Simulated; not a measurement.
The structure below was handed to an optimiser as a first guess. [Ge(O)H3]−, start shape: square planar, trans H/H, H/O.

```xyz
5

Ge     0.0000     0.0337     0.0000
H      1.5501     0.0337     0.0000
H      0.0000     1.5838     0.0000
H     -1.5501     0.0337     0.0000
O      0.0000    -1.6848     0.0000
```
Charge -1, spin multiplicity 1.

Question: What does the optimisation end at, by PBE/def2-TZVPD, restricted?

Answer: After 7 energy evaluations the energy has fallen by 6.23 kcal/mol and the intended bonds are there, in a shape that is square planar, trans H/H, H/O. The end point (C2v): first-order saddle, 919i cm⁻¹. The lowest imaginary mode moves mainly H3, H2, H4. The symmetry of the start probably held the run here.
Followed downhill from there, the structure relaxes by a further 54.4 kcal/mol and now the bonds are those of the previous point, in a shape that is four-coordinate with largest angles of 116° and 116° (now against before: Ge–H 1.60 against 1.66/1.69 Å; sorted bond angles differing by up to 72°). The end point (C3v): minimum.

Final geometry:
```xyz
5

Ge     0.0000    -0.0741     0.0220
H      1.2453     0.2335    -0.9410
H      0.0000     1.2110     0.9821
H     -1.2453     0.2335    -0.9410
O      0.0000    -1.6038     0.8001
```

Bonds are judged by distance (1.2 times the sum of covalent radii, 1.32 for bridging hydrogen, 1.5 where pieces are held stiffly; atoms across a flat four-ring of two O, N, S or halogen bridges, and doubly bridged s-block atoms, are not joined).

The first relaxation and Hessian took about 18 core-seconds (a rough figure).
